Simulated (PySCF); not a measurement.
Computed structure and properties of ThO2(CO)5

System: ThO2(CO)5 (singlet); start: template (D5h). Method: PySCF 2.14.0, RKS r2SCAN, Th Stuttgart RSC 1997 with ECP60, O def2-SVP, C def2-SVP; non-relativistic Hamiltonian with scalar-relativistic core potentials where named; density fitting; no spin-orbit coupling.

Input of the relaxation:

```python
mol = gto.M(atom='''
Th     0.00000    -0.00000     0.00000
O      0.00000     0.00000     1.83960
O     -0.00000    -0.00000    -1.83960
C      2.39751    -0.00004    -0.00000
O      3.54752    -0.00006    -0.00000
C      0.74091     2.28015    -0.00000
O      1.09630     3.37387    -0.00000
C     -1.93960     1.40926    -0.00000
O     -2.86996     2.08523    -0.00000
C     -1.93965    -1.40919     0.00000
O     -2.87004    -2.08513     0.00000
C      0.74083    -2.28018     0.00000
O      1.09618    -3.37391     0.00000''',
    basis={'Th': 'Stuttgart RSC 1997', 'O': 'def2-SVP', 'C': 'def2-SVP'},
    ecp={'Th': 'Stuttgart RSC 1997'},
    charge=0, spin=0)
mf = dft.RKS(mol, xc='R2SCAN')
mf.grids.atom_grid = (50, 194)  # f atoms: unpruned, at least (60, 302)
mf = mf.density_fit()  # fitting sets: Th AutoAux, O def2-universal-JKFIT, C def2-universal-JKFIT
mf.conv_tol = 1e-08; mf.max_cycle = 55
mf.kernel(dm0)  # dm0: converged density of the start geometry
# quasi-Newton relaxation in Cartesian coordinates to a largest gradient under 0.00045 Eh/bohr, steps kept in the point group
```

Run from Python with OMP_NUM_THREADS=4; the lines above give its settings. Where DIIS fails, smearing, a level shift and second-order steps follow.
It took 3.7 min on 4 threads of Arm Neoverse V1, with other jobs on the host, from the converged density of the start.

Course of the relaxation:

| step | energy above end (eV) | largest force component within the symmetry (eV/Å) |
| --- | --- | --- |
| 0 | 2.8929 | 4.539 |
| 1 | 1.7153 | 3.166 |
| 2 | 0.7837 | 1.262 |
| 3 | 0.3633 | 0.647 |
| 4 | 0.1145 | 0.316 |
| 5 | 0.0256 | 0.061 |
| 6 | 0.0044 | 0.036 |
| 7 | 0.0004 | 0.015 |
| 8 | 0.0000 | 0.002 |

Relaxed geometry (D5h):

```xyz
13

Th    0.0000    0.0000    0.0000
O     0.0000    0.0000    1.9327
O     0.0000    0.0000   -1.9327
C     2.8069   -0.0001    0.0000
O     3.9386   -0.0001    0.0000
C     0.8674    2.6695    0.0000
O     1.2171    3.7458    0.0000
C    -2.2708    1.6499    0.0000
O    -3.1863    2.3151    0.0000
C    -2.2708   -1.6498    0.0000
O    -3.1864   -2.3150    0.0000
C     0.8673   -2.6695    0.0000
O     1.2170   -3.7458    0.0000
```

```
     contact      Å
  Th1–O2 (O)  1.933
  Th1–O3 (O)  1.933
 Th1–C4 (CO)  2.807
 Th1–C6 (CO)  2.807
 Th1–C8 (CO)  2.807
Th1–C10 (CO)  2.807
Th1–C12 (CO)  2.807
```

On the finer grid (75, 302):

```
HOMO                                                          : -4.56 eV
LUMO                                                          : -3.78 eV
Dipole about the centre of mass                               : 0.00 D
Set of Mulliken populations of Th1 outside the core potential : s 4.12, p 12.21, d 11.73, f 1.41
D3(BJ) dispersion energy (not in the energies)                : -0.132 eV
```

| atom | Mulliken (e) | Löwdin (e) | spin (e) |
| --- | --- | --- | --- |
| Th1 | 0.52 | -2.18 | 0.00 |
| O2 | -0.43 | 0.05 | 0.00 |
| O3 | -0.43 | 0.05 | 0.00 |
| C4 | 0.05 | 0.29 | 0.00 |
| O5 | 0.01 | 0.13 | 0.00 |
| C6 | 0.05 | 0.29 | 0.00 |
| O7 | 0.01 | 0.13 | 0.00 |
| C8 | 0.05 | 0.29 | 0.00 |
| O9 | 0.01 | 0.13 | 0.00 |
| C10 | 0.05 | 0.29 | 0.00 |
| O11 | 0.01 | 0.13 | 0.00 |
| C12 | 0.05 | 0.29 | 0.00 |
| O13 | 0.01 | 0.13 | 0.00 |

The gap is small, and the closed shell wasn't tested for a lower spin-broken solution.

No frequency check is given for this geometry.

Rigid scan of O along the line from its metal:

distance to O2 (Å), energy (eV) and a bar:
```
     1.63      1.995 ##############################
     1.73      0.747 ###########
     1.83      0.160 ##
     1.93      0.000 
     2.03      0.119 ##
     2.13      0.416 ######
     2.23      0.821 ############
     2.38      1.533 #######################
```

Taking off one CO (charge 0, singlet; the rest: singlet) in vacuum, both parts rigid, costs 0.45 eV; the small basis without counterpoise inflates it.

Rigid scan of CO along the line from its metal:

distance to C4 (Å), energy (eV) and a bar:
```
     2.51      0.220 ###################
     2.61      0.094 ########
     2.71      0.026 ##
     2.81      0.000 
     2.91      0.000 
     3.01      0.017 #
     3.21      0.075 ######
     3.51      0.174 ###############
     3.91      0.276 ########################
     4.41      0.351 ##############################
```

One start shape was tried, so this needn't be the lowest isomer.

No other spin state of this charge was computed.
